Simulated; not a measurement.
The actinium ion Ac10+ is in [Xe] 4f14 5d10 6s1. All-electron calculation, scalar-relativistic Kohn-Sham, PBE, spin-polarised, spherical densities, finite nucleus; Fermi nuclear charge, rms radius of each element as measured or else 0.836 A^(1/3) + 0.57 fm. Program: a radial shooting solver on a logarithmic mesh with Libxc functionals. Open shells are filled with parallel spins first. One electron is removed from 5s, 5p, 6s, 5d in turn, with full relaxation. Which removal costs least, and what does each cost?

Answer. 6s 163.90 eV; 5d 217.64 eV; 5p 315.79 eV; 5s 404.92 eV. The 6s electron leaves first.

Timing: 5 timed runs behind this took 0.25 to 0.35 s of wall time each (median 0.26 s), on one thread (processor not recorded).
